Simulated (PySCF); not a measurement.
**Diatomics of F with the sixth-period p block**

HF with double-zeta basis sets in PySCF, for the lowest determinant that a PBE0 search found; no spin–orbit coupling. De refers to high-spin ground-configuration atoms. A positive dipole means M(−)F(+).

```json
{"M": "Tl", "basis": "def2-SVP", "reference": "RHF", "state (unpaired electrons)": "singlet (closed shell)", "Re (Å)": "2.090", "ωe (cm⁻¹)": "514", "De (eV)": "3.01", "μ (D)": "-4.17"}
{"M": "Pb", "basis": "def2-SVP", "reference": "UHF", "state (unpaired electrons)": "doublet (π ↑)", "Re (Å)": "2.056", "ωe (cm⁻¹)": "559", "De (eV)": "2.36", "μ (D)": "-4.11"}
{"M": "Bi", "basis": "def2-SVP", "reference": "UHF", "state (unpaired electrons)": "triplet (π ↑↑)", "Re (Å)": "2.034", "ωe (cm⁻¹)": "590", "De (eV)": "1.49", "μ (D)": "-3.98"}
{"M": "At", "basis": "def2-SVP", "reference": "RHF", "state (unpaired electrons)": "singlet (closed shell)", "Re (Å)": "2.010", "ωe (cm⁻¹)": "638", "De (eV)": "0.43", "μ (D)": "-3.44"}
```

The shortest bond is that of AtF (2.010 Å), the longest that of TlF (2.090 Å). TlF is bound most strongly (3.01 eV) and AtF least (0.43 eV).

The state changes along the series, so neighbouring rows are not always alike in their bonding.

These are scalar-relativistic numbers at best; spin–orbit coupling would shift them, the dissociation energy most. Where the molecule has an RHF reference, its open-shell atoms are computed with UHF. Hartree–Fock leaves out correlation, which carries a large part of most bond energies and some tenths to 1 eV of ionisation energies. States were picked by a PBE0 search and need not be the measured ground states.
